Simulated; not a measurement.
`C[SiH](O)P` + `OCS` → `OCSP` + `C[SiH2]O`  (cleavage of the P–Si bond)

Calculated with an electronic-structure code (gas phase, PBE0-D4/def2-TZVP geometries, no zero-point term in ΔE). CBS: MP2 limit from def2 TZ/QZ plus the TZ coupled-cluster correction, frozen cores. This one scheme is used for every species. DFT in def2-TZVPP. B3LYP here is the variant with VWN-RPA as its local correlation; programs differ in this. One conformer a species, not always the lowest.

```json
{"level": "PBE-D4", "ΔE (kJ/mol)": "5.4"}
{"level": "ωB97X-V", "ΔE (kJ/mol)": "7.0"}
{"level": "r2SCAN", "ΔE (kJ/mol)": "4.8"}
{"level": "PBE0", "ΔE (kJ/mol)": "7.6"}
{"level": "B3LYP", "ΔE (kJ/mol)": "2.8"}
{"level": "HF/def2-TZVPP", "ΔE (kJ/mol)": "2.8"}
{"level": "MP2/def2-TZVPP", "ΔE (kJ/mol)": "5.2"}
{"level": "SCS-MP2/def2-QZVPP", "ΔE (kJ/mol)": "2.5"}
```

(1) What does CCSD(T)/CBS give? (Estimate.)

Largest T1 diagnostic among the species: 0.013.

## Answers

(1) The program gave: +6.0 kJ/mol. The listed levels differ from it by -0.6, 1.0, -1.2, 1.6, -3.2, -3.2, -0.8, -3.5 kJ/mol.

CCSD(T)/CBS has its own doubt, a few kJ/mol and more with outer-core shells, so smaller differences from it don't rank the levels.

Wall times of runs on species here (7 to 11 atoms): PBE0-D4/def2-TZVPP single point (4 runs), 1.2 to 7 s each on 2 to 4 threads; PBE0-D4/def2-TZVP vibrational analysis (3 runs), 35 s to 4.5 min each on 2 threads. They ran on various Arm Neoverse and Intel Xeon processors (where recorded). Some hosts were shared, so the times are rough. The program was a development build.
